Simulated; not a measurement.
Name a neutral molecule of C, F, N, Si and H with HOMO–LUMO gap (ωB97M-V/def2-TZVPP) between 12.15 and 12.45 eV and HOMO energy (ωB97M-V/def2-TZVPP) between -10.40 and -10.10 eV (PBE0-D4/def2-TZVP geometry).

`C[SiH2]C(N)F` (12.29 eV, -10.25 eV); `FC(F)N[SiH3]` (12.27 eV, -10.35 eV); `NC(F)(F)N[SiH3]` (12.22 eV, -10.29 eV). Other molecules can fit too; these were computed, each in one conformer that needn't be the lowest.

Wall-clock times of runs on species here: PBE0-D4/def2-TZVP relaxation (3 runs), 30 to 92 s each. They ran on 4 threads of various Arm Neoverse and Intel Xeon processors. Shared hosts; development build.
